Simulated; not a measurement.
Reaction 4 R1 + R2 → 2 P1 + 2 P2 + P3, each structure at its B3LYP-D3(BJ)/def2-TZVP stationary point, reached from a drawn start (curvature not checked).
P1: CH4 (SMILES C), charge 0, multiplicity 1.
R1: H2 (SMILES [H][H]), charge 0, multiplicity 1.
P2, HCl (SMILES Cl) (charge 0, multiplicity 1):
```xyz
2

Cl     0.00000     0.00000     0.64101
H      0.00000     0.00000    -0.64101
```
P3: SiH4 (SMILES [SiH4]), charge 0, multiplicity 1.
R2: C2H6Cl2Si (SMILES C[Si](C)(Cl)Cl), charge 0, multiplicity 1.

P less R. No zero-point or thermal terms.

Correlated levels freeze the cores. CBS: X⁻³ extrapolation of the correlation energy, Hartree–Fock from the larger set.

Programs: an electronic-structure code (Gaussian orbitals). No computed number here is a measurement.

Task: What reaction energy does CCSD/cc-pV(T+d)Z give?

Result: 22.6 kcal/mol

Task: What reaction energy does MP2/CBS(cc-pV(T+d)Z, cc-pV(Q+d)Z) + ΔCCSD(T)/cc-pV(T+d)Z give?

Result: 30.3 kcal/mol

Task: Predict the reaction energy from MP2/cc-pV(D+d)Z.

Result: 21.7 kcal/mol

The program is an electronic-structure code.
